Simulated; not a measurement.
CH4B2, SMILES `B1BC1` (charge 0, multiplicity 1).

Cartesian coordinates (Å):
```xyz
7

B     -0.6738    -0.6761    -0.1690
B      0.8262    -0.6326     0.1479
C      0.1748     0.6789     0.0641
H     -1.8118    -0.8719    -0.4167
H      1.9209    -1.0006     0.3655
H     -0.9255     0.7910    -0.1661
H      0.4891     1.7113     0.1742
```
Charge 0, spin multiplicity 1.

Frozen-core energies in cc-pVDZ from the program at a geometry from B3LYP-D3(BJ)/def2-TZVP; the HF reference has <S^2> = 0.00 and the T1 diagnostic is 0.012.

```csv
level,energy (Ha),difference from CCSDT(Q) (mHa)
HF,-89.46353,358.98
MP2,-89.77513,47.38
CCSD,-89.80702,15.49
CCSD(T),-89.82081,1.71
CCSDT,-89.82162,0.89
CCSDT(Q),-89.82251,0.00
```
